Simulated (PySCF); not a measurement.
I4Sn (SMILES [I][Sn]([I])([I])[I]), singlet, geometry from GFN2-xTB (such geometries of metal compounds can be far from the true shape) (core potentials on I, Sn); DF-M062X/def2-SVP run with PySCF.

This input is right and runs as meant.

Here is a job for PySCF.
```python
from pyscf import gto, scf, dft

mol = gto.Mole()
mol.atom = '''
    I    -1.651702   -0.644434   -2.090480
    Sn    0.000000   -0.000000   -0.000000
    I     0.584527    2.676556   -0.088889
    I     2.319478   -1.448511   -0.188047
    I    -1.252303   -0.583610    2.367416
'''
mol.basis = 'def2-svp'
mol.ecp = {'I': 'def2-svp', 'Sn': 'def2-svp'}
mol.charge = 0
mol.spin = 0
mol.verbose = 3
mol.build()

mf = dft.RKS(mol)
mf.xc = 'm062x'
mf = mf.density_fit(auxbasis='def2-universal-jkfit')
mf.kernel()
```

It converges to -1404.91722 Eh.

Edit:
```diff
 '''
-mol.basis = 'def2-svp'
-mol.ecp = {'I': 'def2-svp', 'Sn': 'def2-svp'}
+mol.basis = '6-311g**'
 mol.charge = 0
```

### Question
What happens when this is run?

### Answer
6-311G** has no functions for one of the elements. The run stops with an error: `pyscf.lib.exceptions.BasisNotFoundError: Basis set not found for Sn in 6-311g**`.

Edit:
```diff
 mol.charge = 0
-mol.spin = 0
+mol.spin = 1
 mol.build()
```

### Question
What happens when this is run?

### Answer
spin was given the multiplicity 2S+1, but PySCF reads 2S. The run stops with an error: `RuntimeError: Electron number 122 and spin 1 are not consistent`.

Edit:
```diff
 mol.atom = '''
-    I    -1.651702   -0.644434   -2.090480
-    Sn    0.000000   -0.000000   -0.000000
-    I     0.584527    2.676556   -0.088889
-    I     2.319478   -1.448511   -0.188047
-    I    -1.252303   -0.583610    2.367416
+I    -1.65170208   -0.64443435   -2.09048008
+Sn    0.00000000   -0.00000000   -0.00000000
+I     0.58452688    2.67655551   -0.08888920
+I     2.31947770   -1.44851091   -0.18804700
+I    -1.25230250   -0.58361025
 '''
```

### Question
What happens when this is run?

### Answer
The z coordinate of atom 5 was lost. The run stops with an error: `ValueError: Coordinates error in I    -1.25230250   -0.58361025`.

Edit:
```diff
 mol.charge = 0
-mol.spin = 0
+mol.spin = 2
 mol.build()
-mf = dft.RKS(mol)
+mf = dft.UKS(mol)
 mf.xc = 'm062x'
```

### Question
What happens when this is run?

### Answer
The spin was typed as 2, another state of the same parity. The run doesn't converge: `SCF not converged.`.
